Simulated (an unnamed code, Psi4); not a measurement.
Worked example: C3H4F2 + Ge(CH3)3Cl → C2HClF2 + Ge(CH3)4

Gas-phase species: C3H4F2 `C/C(F)=C/F`, singlet; Ge(CH3)3Cl (chlorotrimethylgermane), singlet; C2HClF2 `F/C=C(\F)Cl`, singlet; Ge(CH3)4 (tetramethylgermane), singlet. The partners trade CH3 for Cl: C–CH3 and Ge–Cl bonds give way to C–Cl and Ge–CH3.

Shapes, held fixed at every level: PBE0-D4/def2-TZVP. Programs: the unnamed code. Electronic energies: no zero-point or thermal term.

At CCSD(T)/def2-TZVPP; 1 Eh = 2625.50 kJ/mol:

```
   species   energy (Eh)
    C3H4F2   -315.952631
Ge(CH3)3Cl  -2654.930866
   C2HClF2   -735.827028
  Ge(CH3)4  -2234.996791
```

**Question.** Work out ΔE of the reaction at this level.

**Answer.** 
1. Products less reactants: (-735.827028) + (-2234.996791) − [(-315.952631) + (-2654.930866)] = 0.059678 Eh = +156.7 kJ/mol.

Other levels give +149.5 (PBE-D4/def2-TZVPP) to +187.6 kJ/mol (HF/def2-TZVPP). No measured value is set beside it here. Relativity is left out for Ge. Outer-core shells of Ge are correlated, in sets that cover them unevenly.

23 runs behind this (inputs of 6 to 17 atoms), on 1 to 2 threads of AMD EPYC 7R13 or AMD EPYC 9R45 (Zen 5), where recorded, plus one NVIDIA H100 GPU for 11 of the runs. The unnamed code was a development build.
